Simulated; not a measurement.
Computed with an electronic-structure code on PBE0-D4/def2-TZVP structures; ΔE is electronic, products minus reactants. CCSD(T)/CBS is the MP2 limit (def2-TZVPP, def2-QZVPP) plus CCSD(T) − MP2 in def2-TZVPP, frozen cores. This one scheme is used for every species. Functionals use def2-TZVPP. One conformer a species, not always the lowest.

`CBC(C)C` + HCl → `CC(C)BCl` + CH₄  (ligand exchange at a B–C bond)

`CBC(C)C`:

```xyz
16

C     1.837    0.880   -0.785
B     0.494    1.040   -0.012
C    -0.675   -0.003    0.015
C    -0.381   -1.373   -0.584
C    -1.318   -0.121    1.399
H     2.682    1.302   -0.234
H     2.081   -0.133   -1.110
H     1.755    1.504   -1.688
H     0.296    2.082    0.561
H    -1.420    0.500   -0.632
H     0.004   -1.300   -1.603
H    -1.279   -1.998   -0.613
H     0.366   -1.908    0.010
H    -1.585    0.858    1.803
H    -2.223   -0.734    1.364
H    -0.634   -0.595    2.108
```

HCl:

Z-matrix (Å, degrees):
```
Cl
H 1 1.279
```

`CC(C)BCl`:

Z-matrix (Å, degrees):
```
C
C 1 1.522
H 1 1.094 2 111.0
H 1 1.092 2 111.9 3 120.8
H 1 1.094 2 110.9 3 -119.5
C 2 1.534 1 111.8 3 56.2
B 2 1.558 1 116.9 3 -175.3
H 2 1.106 1 108.4 3 -60.7
H 6 1.092 2 111.9 1 -177.4
H 6 1.093 2 110.7 1 -56.8
H 6 1.094 2 110.9 1 62.3
Cl 7 1.750 2 122.8 1 4.8
H 7 1.195 2 121.5 1 -176.2
```

CH₄:

```xyz
5

C     0.000    0.000    0.000
H     0.507   -0.320   -0.910
H    -0.996    0.366   -0.249
H     0.572    0.797    0.474
H    -0.084   -0.844    0.684
```

```
             level  ΔE (kcal/mol)  difference from CCSD(T)/CBS
           BLYP-D4          -25.5                         -0.6
         r2SCAN-D4          -25.7                         -0.8
            B97M-V          -25.5                         -0.6
      CAM-B3LYP-D4          -24.8                          0.1
           ωB97X-V          -24.9                          0.0
           ωB97M-V          -24.9                          0.0
              PBE0          -24.9                          0.0
           r2SCANh          -25.7                         -0.8
           LC-ωPBE          -24.3                          0.6
RPA@PBE/def2-TZVPP          -24.8                          0.1
       HF/def2-SVP          -27.1                         -2.2
      MP2/def2-SVP          -28.5                         -3.6
    MP2/def2-TZVPP          -26.2                         -1.3
   CCSD/def2-TZVPP          -24.6                          0.3
SCS-MP2/def2-QZVPP          -25.7                         -0.8
    CCSD/CBS(def2)          -24.5                          0.4
       CCSD(T)/CBS          -24.9                            0
```

Largest T1 diagnostic among the species: 0.010.

At CCSD(T), def2-SVP lies −2.9 kcal/mol from the extrapolated value and def2-TZVPP −0.1 kcal/mol. Leaving LDA and LC-ωPBE aside and taking each functional with its dispersion term where it has one, the values, not all of them listed here, spread over 1.0 kcal/mol, from B2PLYP to CAM-B3LYP-D4. LDA lies +1.0 kcal/mol from PBE without D4.

CCSD(T)/CBS has its own doubt, a few kJ/mol and more with outer-core shells, so smaller differences from it don't rank the levels.

Wall-clock times of runs on species here (2 to 16 atoms): BLYP-D4/def2-TZVPP single point (4 runs), 0.2 to 9.5 s each on 2 to 4 threads; CCSD(T)/def2-QZVPP single point (2 runs), 0.95 to 4.8 s each on 2 threads; CCSD(T)/def2-SVP single point (4 runs), 0.1 to 34 s each on 2 to 4 threads; B97M-V/def2-TZVPP single point (4 runs), 0.7 to 27 s each on 2 to 4 threads; LC-wPBE/def2-TZVPP single point, 11 s on 2 threads; PBE0-D4/def2-TZVP vibrational analysis (4 runs), 1.5 s to 4.8 min each on 2 to 4 threads, plus one NVIDIA H100 GPU for one of the runs. The processor was Arm Neoverse V1 (where recorded). Some hosts and some GPUs were shared with other jobs. The program was a development build.
